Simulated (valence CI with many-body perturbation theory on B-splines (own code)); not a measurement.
Hs69+: calculated level list

Method: valence CI with perturbative core correlation (CI+MBPT): three valence electrons over a frozen Dirac-Fock core [Kr], a basis of 9 s, 9 p, 10 d, 8 f, 5 g, 3 h, 1 i functions for each j, with the one-electron correlation potential Σ1, the two-electron term Σ2, the three-electron term Σ3, Breit, model QED; selected CI, second order for the rest (own B-spline code, finite nucleus).

No measured spectrum was set against this ion. As an estimate, large intervals hold to a few tenths of a per cent, small ones and those within an open d or f shell to about a per cent. The list stops below the first excitations out of the core. Only levels of the ground parity were solved; by the run's estimate the other parity begins above the list, which can be wrong where configurations are misplaced.

Levels 1 to 7 of 7, with energies above the lowest level, (4d3/2^3) J=3/2. "Leading %" is the weight of the configuration and term that name the level; weights of strongly mixed levels are sums over their largest components and can fall short. In the jj column 3d3/2^4 stands for four electrons in 3d with j = 3/2.

```tsv
No.	Configuration	Term	J	E (cm⁻¹)	Leading %	Second component	Leading jj
1	4d3	2D	3/2	0	44	37 % 4d3 4F	4d3/2^3 (100 %)
2	4d3	4F	5/2	1029400	77	20 % 4d3 2D	4d3/2^2 4d5/2 (100 %)
3	4d3	4P	3/2	1057700	38	35 % 4d3 4F	4d3/2^2 4d5/2 (100 %)
4	4d3	2H	9/2	1083900	51	40 % 4d3 2G	4d3/2^2 4d5/2 (100 %)
5	4d3	2G	7/2	1088200	51	26 % 4d3 2F	4d3/2^2 4d5/2 (100 %)
6	4d3	4P	1/2	1088400	55	45 % 4d3 2P	4d3/2^2 4d5/2 (100 %)
7	4d3	2D	5/2	1220400	54	25 % 4d3 2F	4d3/2^2 4d5/2 (100 %)
```

The ionisation energy to 4d2 3F_2 of the next ion comes out as 5117.9 eV (NIST: 5110 ± 50 eV (theoretical)). All 7 levels together are meant to be complete up to 1910100 cm⁻¹.

The run behind this needed 54 s on one thread of Arm Neoverse V1. The host was shared with other jobs, which can slow a run.
